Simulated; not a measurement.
Reaction (cleavage of the B–Si bond): `B[SiH]([SiH3])O[SiH3]` + `N=C([SiH3])S` → `BSC(=N)[SiH3]` + `[SiH3]O[SiH2][SiH3]`

Isolated molecules relaxed with PBE0-D4/def2-TZVP; ΔE leaves out vibrations. CCSD(T)/CBS is the MP2 limit (def2-TZVPP, def2-QZVPP) plus CCSD(T) − MP2 in def2-TZVPP, frozen cores. DFT in def2-TZVPP. One conformer a species, not always the lowest.

`B[SiH]([SiH3])O[SiH3]`:

Cartesian coordinates in Å:
```
B 0.488 0.548 2.455
Si -0.385 -0.027 0.765
Si 0.913 -1.831 -0.037
O -0.500 1.158 -0.373
Si -0.890 1.447 -1.934
H 1.077 1.580 2.579
H 0.492 -0.216 3.376
H -1.746 -0.585 1.031
H 0.844 -2.958 0.933
H 2.338 -1.441 -0.215
H 0.388 -2.294 -1.351
H -0.703 2.893 -2.198
H -0.010 0.657 -2.837
H -2.305 1.070 -2.193
```

`N=C([SiH3])S`:

```xyz
9

N    -1.828   -0.165    0.187
C    -0.591   -0.401    0.054
Si    0.604    1.065   -0.055
S     0.088   -2.044    0.023
H    -2.402   -1.009    0.260
H     1.379    1.128    1.211
H    -0.164    2.310   -0.273
H     1.554    0.818   -1.172
H     1.361   -1.702   -0.235
```

`BSC(=N)[SiH3]`:

```xyz
11

B     1.146   -0.843   -1.566
S     1.421    0.705   -0.776
C     0.142    0.897    0.474
N     0.112    1.935    1.195
Si   -1.204   -0.412    0.779
H     1.915   -1.127   -2.430
H     0.247   -1.557   -1.253
H     0.862    2.597    0.981
H    -0.583   -1.699    1.177
H    -2.049    0.117    1.872
H    -2.008   -0.612   -0.452
```

`[SiH3]O[SiH2][SiH3]`:

Cartesian coordinates in Å:
```
Si 0.491 -1.852 1.043
O 0.734 -1.097 -0.385
Si 0.450 0.257 -1.267
Si -0.894 1.788 -0.103
H -0.356 -1.004 1.926
H -0.192 -3.148 0.803
H 1.798 -2.095 1.702
H -0.216 -0.136 -2.539
H 1.755 0.888 -1.607
H -0.238 2.223 1.159
H -2.216 1.192 0.230
H -1.114 2.984 -0.963
```

```json
{"level": "r2SCAN-D4", "ΔE (eV)": "-1.19"}
{"level": "B2PLYP", "ΔE (eV)": "-1.22"}
{"level": "PBE", "ΔE (eV)": "-1.14"}
{"level": "r2SCAN", "ΔE (eV)": "-1.19"}
{"level": "MP2/def2-TZVPP", "ΔE (eV)": "-1.29"}
{"level": "SCS-MP2/def2-TZVPP", "ΔE (eV)": "-1.26"}
{"level": "CCSD(T)/def2-TZVPP", "ΔE (eV)": "-1.22"}
{"level": "SCS-MP2/def2-QZVPP", "ΔE (eV)": "-1.25"}
```

**Question.** What does CCSD(T)/CBS give? (Estimate.)

**Answer.** The program gave: -1.22 eV. The listed levels differ from it by 0.03, 0.00, 0.08, 0.03, -0.07, -0.04, 0.00, -0.03 eV.

Largest T1 diagnostic among the species: 0.015.

In def2-TZVPP, CCSD(T) changes the Hartree–Fock value by −0.06 eV (the triples alone add −0.03 eV) and MP2 changes it by −0.14 eV.

CCSD(T)/CBS has its own doubt, a few kJ/mol and more with outer-core shells, so smaller differences from it don't rank the levels.

Wall times of runs on species here (9 to 14 atoms): PBE0-D4/def2-TZVPP single point (4 runs), 2.5 to 5.5 s each; r2SCAN-D4/def2-TZVPP single point (4 runs), 3.4 to 6 s each; MP2/def2-QZVPP single point (4 runs), 19 to 39 s each; CCSD(T)/def2-TZVPP single point (4 runs), 66 s to 11 min each; PBE0-D4/def2-TZVP relaxation (4 runs), 76 s to 3.1 min each; PBE0-D4/def2-TZVP vibrational analysis (2 runs), 2.1 to 2.3 min each. They ran on 2 to 4 threads of various AMD EPYC and Intel Xeon processors (where recorded). Some hosts were shared, so the times are rough. The program was a development build.
